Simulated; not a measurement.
The gradient vanishes at this geometry of CH5Si2 (charge -1).

```xyz
8

C      0.2454     0.4587     0.8113
Si     1.7443     0.1500     0.0686
Si    -1.3384    -0.0342     0.0955
H      2.1519    -0.5377    -1.2398
H      3.0579     0.5735     0.6893
H     -1.7246     0.5659    -1.2543
H     -1.5897    -1.5259    -0.1118
H     -2.5467     0.3499     0.9412
```
Charge -1, spin multiplicity 1.

Q: A frequency calculation with PBE-D3(BJ)/def2-TZVPD, restricted follows. What does it show?

A: First-order saddle, 157i cm⁻¹. Modes (cm⁻¹): 157i, 117, 287, 432, 584, 633 (the lowest ones). The lowest imaginary mode moves mainly H8, H6, H7, H4. Stepping along it and relaxing lowers the energy by 0.074 eV: the bonds are kept (that point against this one: another conformation, H–Si–C–Si torsions 0/122/180° against 0/62/180°), and the point group is then Cs (minimum). The finite-difference Hessian keeps the D3 coordination weights fixed. Another start of this set ends 1.38 eV lower than the final point ([H]/[Si-]=[SiH]/C; Cs).
